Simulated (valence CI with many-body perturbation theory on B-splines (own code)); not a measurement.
Values are calculated unless marked as measured or tabulated.
## Mt⁸⁸⁺: input, log and results

Method: valence CI with perturbative core correlation (CI+MBPT): three valence electrons over a frozen Dirac-Fock core [Ar], a basis of 6 s, 6 p, 5 d, 5 f, 1 g functions for each j, with the one-electron correlation potential Σ1 (screened to all orders), the two-electron term Σ2, the three-electron term Σ3, Breit, model QED; selected single and double excitations, second order for the rest, scaled by the run's own slope (own B-spline code, finite nucleus).

Command, and the settings that its task file holds:

```sh
python run_cv.py task.json out
```

```
atom Mt  Z=109  mass_number=277  rms_radius_fm=6.0196
core [Ar]
valence 3d3
avg = 1
basis = S
breit = 1
cap = 10000
capref = 1200
cscale = 1
de = 0.0
dress = 0
eps = 2e-08
extrap = 1
h = 0.27
hh = 1
l2 = 3
lcore = 6
maxit = 60
n2 = 5
natural = 1
nlev = 21
nno = [3, 3, 3, 3, 1]
nroot = 26
nsp = [3, 3, 2, 2, 0]
pt2 = 1
qed = 1
rpa = 1
s1 = 1
s2 = 3
s3 = 1
screen = 1
tol = 2e-05
whole = 1
```

It took 14 s on 1 thread of Arm Neoverse V1 (shared host).

Log. The first blocks belong to the next ion, which gives the ionisation energy. Fields: 2J, parity (1 odd), roots, reference size, generating configurations, candidates as configurations/state functions, variational space P, stored matrix elements, Davidson steps; e2 is the range of second-order energies in hartree. The first line gives the box (bohr), its intervals, the orbitals and the steps of their self-consistent field. Window is the range of levels sought, series limit the energy at which the first omitted orbital would enter, core excitation an estimate of the first excitation out of the core, left out the lowest levels not solved, and shifts from estimates the range by which levels moved from their first estimate, all in cm⁻¹.

```
rmax 1.3 intervals 53 orbitals 40 references ['3d3', '3d2 4s', '3d2 4p'] scf 2 t 0.7
2J=4 par=0 roots 2 ref 42 generators 2 cand 293/293 P 317/317 nnz 0 it 0
2J=4 par=0 roots 2 ref 42 generators 2 cand 18/18 P 329/329 nnz 0 it 0
   second order: generators 2 cand 6/6 e2 -0.00000 -0.00000
2J=0 par=0 roots 2 ref 17 generators 2 cand 108/108 P 122/122 nnz 0 it 0
2J=0 par=0 roots 2 ref 17 generators 2 cand 3/3 P 125/125 nnz 0 it 0
   second order: generators 2 cand 0/0 e2 -0.00000 -0.00000
reference levels 456, estimated 7, window 3178348 1/cm; series limit 71127948, core excitation 3972936
2J=3 par=0 roots 2 ref 32 generators 2 cand 341/820 P 600/1496 nnz 0 it 4
2J=3 par=0 roots 2 ref 32 generators 3 cand 211/453 P 672/1668 nnz 0 it 4
   second order: generators 3 cand 139/281 e2 -0.00000 -0.00000
left out: unestimated 7160172, estimated 3533002, shifts from estimates 0 to 0
operators 1.0
```

The Davidson iterations converged. The settings are bad on purpose, so the numbers may not be properties of the ion.

The last digits are not significant, and no measured levels were compared; by estimate large intervals hold to a few tenths of a per cent, small ones and those within an open d or f shell to about a per cent. The list stops below the first excitations out of the core. Only levels of the ground parity were solved; by the run's estimate the other parity begins above the list, which can be wrong where configurations are misplaced.

* Valence energy: -1507.454 hartree
* Ionisation energy: 13440 eV (NIST: 13400 ± 300 eV (theoretical))
* Reference configurations for the orbitals: 3d3, 3d2 4s, 3d2 4p
* Radial orbitals: 40
* Box radius: 1.288 bohr
* Largest variational space: 1668
* Lowest levels: (3d3/2^3) J=3/2 0.0000 eV

Levels are named by their leading jj configuration (3d3/2^4 stands for four electrons in 3d with j = 3/2), which in mixed levels can hold well under half, so a name can repeat and another be missing.
